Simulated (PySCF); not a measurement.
Isomers of CH3B3. All species are isolated molecules in the gas phase. One relaxed conformer stands for each flexible species; it need not be the lowest. Strings in code marks are SMILES.

The S1–T1 gap (TDA) from two functionals at the same geometries (PBE0-D3(BJ)/def2-TZVP), both in PySCF: PBE-D3(BJ)/def2-TZVP and ωB97X-D3(BJ)/def2-TZVP. Excitations are Tamm–Dancoff values on a coarser integration grid. The basis has no diffuse functions, so Rydberg states are missing or too high.

```
species      PBE-D3(BJ)/def2-TZVP (eV)
-----------  -------------------------
`B=C=BB`                          0.24
`B1B2BC12`                        0.55
`B1B2CB12`                        0.54
`B=BB=C`                         -0.53
`C1B(B=1)B`                       1.01
`C1(BB=1)B`                       1.00
`CB1B=B1`                         0.61
```

What does ωB97X-D3(BJ)/def2-TZVP give for each?


- `B=C=BB`: 0.31
- `B1B2BC12`: 0.48
- `B1B2CB12`: 0.40
- `B=BB=C`: -1.37
- `C1B(B=1)B`: 1.06
- `C1(BB=1)B`: 1.60
- `CB1B=B1`: 0.46
Over these rows, drawn at random from the members with no instability flagged (it was tested for open shells, ions and some series alone), PBE minus ωB97X-D3(BJ): mean +0.07 eV, from -0.59 eV to +0.84 eV.
